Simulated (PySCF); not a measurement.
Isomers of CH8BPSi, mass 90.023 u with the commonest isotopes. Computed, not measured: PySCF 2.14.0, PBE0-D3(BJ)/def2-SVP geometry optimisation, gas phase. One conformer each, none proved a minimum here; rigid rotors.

Question: Order these by dipole moment, largest first.
A. `[CH3:1][BH:2][PH:3][SiH3:4]` with C1–B2–P3–Si4 -137°
B. `[SiH3:1][CH2:2][BH:3][PH2:4]` with Si1–C2–B3–P4 86°, C2–B3–P4–H 146° and 44°
C. `[BH2:1][PH:2][SiH2:3][CH3:4]` with H–B1–P2–Si3 -45° and 143°, B1–P2–Si3–C4 173°

Answer: C (1.81 D), B (1.35 D), A (1.08 D).

Question: Order these by rotational constant A, smallest first.
A. `[BH2:1][PH:2][SiH2:3][CH3:4]` with H–B1–P2–Si3 -45° and 143°, B1–P2–Si3–C4 173°
B. `[SiH3:1][CH2:2][BH:3][PH2:4]` with Si1–C2–B3–P4 86°, C2–B3–P4–H 146° and 44°
C. `[CH3:1][BH:2][PH:3][SiH3:4]` with C1–B2–P3–Si4 -137°

Answer: C (9835 MHz), B (10138 MHz), A (10799 MHz).

Question: Order these by rotational constant B, smallest first.
A. `[SiH3:1][CH2:2][BH:3][PH2:4]` with Si1–C2–B3–P4 86°, C2–B3–P4–H 146° and 44°
B. `[BH2:1][PH:2][SiH2:3][CH3:4]` with H–B1–P2–Si3 -45° and 143°, B1–P2–Si3–C4 173°
C. `[CH3:1][BH:2][PH:3][SiH3:4]` with C1–B2–P3–Si4 -137°

Answer: A (1755 MHz), C (1907 MHz), B (2133 MHz).

```json
{"SMILES": "[SiH3]CBP", "point group": "C1", "Ia (u·Å²)": "49.85", "Ib (u·Å²)": "287.97", "Ic (u·Å²)": "309.25", "κ": "-0.97", "μa (D)": "0.12", "μb (D)": "1.10", "μc (D)": "0.78"}
{"SMILES": "CBP[SiH3]", "point group": "C1", "Ia (u·Å²)": "51.39", "Ib (u·Å²)": "264.98", "Ic (u·Å²)": "293.81", "κ": "-0.95", "μa (D)": "0.49", "μb (D)": "0.45", "μc (D)": "0.85"}
{"SMILES": "BP[SiH2]C", "point group": "–", "Ia (u·Å²)": "46.80", "Ib (u·Å²)": "236.93", "Ic (u·Å²)": "268.99", "κ": "-0.94", "μa (D)": "1.67", "μb (D)": "0.34", "μc (D)": "0.59"}
```

Cost: 3 timed runs behind this (PBE0-D3(BJ)/def2-SVP geometry optimisation; inputs of 12 atoms) took 20 to 56 s of wall time each, on one thread (processor not recorded).
